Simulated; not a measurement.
Reaction (cleavage of the B–Si bond): `CB([SiH3])Br` + CH₃OH → `COB(C)Br` + SiH₄

Gas-phase electronic energies from the program, PBE0-D4/def2-TZVP geometries. CCSD(T)/CBS is the MP2 limit (def2-TZVPP, def2-QZVPP) plus CCSD(T) − MP2 in def2-TZVPP, frozen cores. This one scheme is used for every species. DFT in def2-TZVPP. B3LYP here is the variant with VWN-RPA as its local correlation; programs differ in this. HSE06 is defined as in plane-wave codes. For Br outer-core shells are correlated without core-valence functions, which leaves a few kJ/mol of doubt a bond. Scalar relativity is left out up to krypton. Each species was taken in one conformer, which may not be the lowest.

| level | ΔE (kJ/mol) | difference from CCSD(T)/CBS |
| --- | --- | --- |
| PBE-D4 | -155.1 | 9.5 |
| revPBE-D4 | -154.6 | 10.0 |
| BLYP-D4 | -167.5 | -2.9 |
| r2SCAN-D4 | -166.9 | -2.3 |
| PBE0-D4 | -158.2 | 6.4 |
| B3LYP-D4 | -169.4 | -4.8 |
| r2SCANh-D4 | -167.1 | -2.5 |
| r2SCAN0-D4 | -167.5 | -2.9 |
| HSE06-D4 | -158.0 | 6.6 |
| BHLYP-D4 | -173.4 | -8.8 |
| CAM-B3LYP-D4 | -176.1 | -11.5 |
| ωB97X-V | -166.9 | -2.3 |
| ωB97M-V | -171.6 | -7.0 |
| B2PLYP | -172.2 | -7.6 |
| PBE | -155.1 | 9.5 |
| revPBE | -149.7 | 14.9 |
| BLYP | -166.6 | -2.0 |
| r2SCAN | -166.7 | -2.1 |
| PBE0 | -158.3 | 6.3 |
| B3LYP | -169.5 | -4.9 |
| r2SCAN0 | -167.5 | -2.9 |
| BHLYP | -175.3 | -10.7 |
| CAM-B3LYP | -176.4 | -11.8 |
| LC-ωPBE | -164.1 | 0.5 |
| RPA@PBE/def2-TZVPP | -166.0 | -1.4 |
| HF/def2-SVP | -190.3 | -25.7 |
| MP2/def2-SVP | -193.5 | -28.9 |
| CCSD/def2-SVP | -186.9 | -22.3 |
| CCSD(T)/def2-SVP | -187.6 | -23.0 |
| HF/def2-TZVPP | -178.4 | -13.8 |
| MP2/def2-TZVPP | -173.5 | -8.9 |
| SCS-MP2/def2-TZVPP | -173.6 | -9.0 |
| CCSD/def2-TZVPP | -168.3 | -3.7 |
| CCSD(T)/def2-TZVPP | -168.0 | -3.4 |
| HF/def2-QZVPP | -178.8 | -14.2 |
| MP2/def2-QZVPP | -171.6 | -7.0 |
| SCS-MP2/def2-QZVPP | -171.8 | -7.2 |
| HF/CBS(def2) | -178.9 | -14.3 |
| MP2/CBS(def2) | -170.0 | -5.4 |
| CCSD/CBS(def2) | -164.8 | -0.2 |
| CCSD(T)/CBS | -164.6 | 0 |

Largest T1 diagnostic among the species: 0.011.

From PBE to PBE0 (25 % exact exchange), in def2-TZVPP and without D4, ΔE moves by −3.2 kJ/mol. In def2-TZVPP, CCSD(T) changes the Hartree–Fock value by +10.4 kJ/mol (the triples alone add +0.3 kJ/mol) and MP2 changes it by +4.9 kJ/mol.

CCSD(T)/CBS has its own doubt, a few kJ/mol and more with outer-core shells, so smaller differences from it don't rank the levels.

Wall-clock times of runs on species here (5 to 11 atoms): BLYP-D4/def2-TZVPP single point (4 runs), 0.5 to 4 s each on 2 to 4 threads; PBE-D4/def2-TZVPP single point (4 runs), 0.6 to 4.5 s each on 2 to 4 threads; B3LYP-D4/def2-TZVPP single point (4 runs), 0.65 to 9 s each on 2 to 4 threads; wB97X-V/def2-TZVPP single point (4 runs), 1.9 to 15 s each on 2 to 4 threads; CCSD(T)/def2-TZVPP single point (4 runs), 1 s to 7.8 min each on 2 to 4 threads; CCSD(T)/def2-QZVPP single point (2 runs), 12 to 87 s each on 2 threads. The processor was AMD EPYC 9R45 (where recorded). Some hosts were shared with other jobs. The program was a development build.
